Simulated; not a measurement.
Coupled-cluster diagnostics for [CuMe4]- (C4H12Cu⁻).

Geometry of the singlet (PBE-D4/def2-SVPD):

```xyz
17

Cu    0.0000    0.0000    0.0000
C     1.5807    0.7252   -0.9840
H     2.2982    1.2779   -0.3420
H     1.2110    1.4053   -1.7825
H     2.1108   -0.1171   -1.4797
C    -0.6750   -0.8230   -1.6911
H    -0.7347   -1.9234   -1.5423
H    -0.0437   -0.6121   -2.5797
H    -1.7063   -0.4539   -1.8822
C    -1.5813   -0.7243    0.9838
H    -2.1489    0.1327    1.4080
H    -1.2209   -1.3422    1.8350
H    -2.2637   -1.3345    0.3558
C     0.6755    0.8221    1.6913
H     1.6734    0.3854    1.9156
H     0.0091    0.6690    2.5659
H     0.8159    1.9129    1.5280
```

Correlated methods freeze 13 core orbitals.

Q: Estimate the CCSD(T) correlation energy, the shares of MP2 and (T), T1 and the reference's ⟨S²⟩ for: charge -1, singlet, own geometry in def2-SVPD; and the rough time on 4 threads of Intel Xeon 6975P-C on a shared host.

A: 
```
                           state      basis  correlation (eV)  MP2 share (%)  (T) share (%)     T1  ⟨S²⟩ (pure)  wall time                  remarks
charge -1, singlet, own geometry  def2-SVPD           -31.217           94.5            4.6  0.020  0.00 (0.00)       41 s  restricted SCF unstable
```
Customary marks for T1 are 0.02 (closed shells), 0.045 (open shells) and about 0.05 (3d metals). T1 exceeds 0.02 in 1 of 1 rows and 0.045 in 0; the higher it lies, the less the single-reference result can be trusted.
